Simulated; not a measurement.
Values are calculated unless marked as measured or tabulated.
No4+, 98 electrons, occupied as [Xe] 4f14 5d9 5f13 6s2 6p6 (not the ground configuration). Code: a radial shooting solver on a logarithmic mesh with Libxc functionals. Model: scalar-relativistic Kohn-Sham, r2SCAN, spin-polarised, spherical densities, finite nucleus; open shells are filled with parallel spins first (spin-orbit coupling, left out, can overturn this in heavy ions); meta-GGA in the generalised Kohn-Sham scheme; Fermi nuclear charge, rms radius 5.9 fm (estimated from 0.836 A^(1/3) + 0.57 fm).

Radial electron density D(r) = 4 pi r^2 rho(r):

r (bohr)   D(r) (e/bohr)    spin D(r)
0.0005662          19.62  -0.00000647
0.0007551          27.94  -0.00000912
0.001015           39.51   -0.0000127
0.001354           54.28   -0.0000170
0.001806           72.70   -0.0000221
0.002428           94.88   -0.0000273
0.003239           117.7   -0.0000309
0.004319           138.1   -0.0000291
0.005761           151.0   -0.0000109
0.007746           152.1    0.0000676
0.01033            142.2     0.000370
0.01378            132.4      0.00153
0.01853            140.9      0.00599
0.02471            173.6       0.0205
0.03295            204.6       0.0609
0.04395            196.7        0.150
0.05909            165.9        0.288
0.07882            178.2        0.367
0.1051             203.4        0.275
0.1413             159.8        0.281
0.1885             133.3        0.797
0.2514             153.1        0.906
0.3353             105.4       0.0537
0.4508             57.16        0.797
0.6013             54.56         2.97
0.802              39.53         2.90
1.078              22.94         1.30
1.438              12.09        0.324
1.918              3.997       0.0246
2.558             0.6275     -0.00597
3.44             0.03379    -0.000909
4.588          0.0005539   -0.0000286

D(r) has 5 maxima, at r = 0.00682, 0.0363, 0.103, 0.247, 0.555 bohr, and minima at 0.0146, 0.0640, 0.178, 0.504 bohr, inside which lie 1.81, 10.67, 30.22, 63.58 electrons.

Run time: the calculation behind this took 0.32 s of wall time on one thread (processor not recorded).
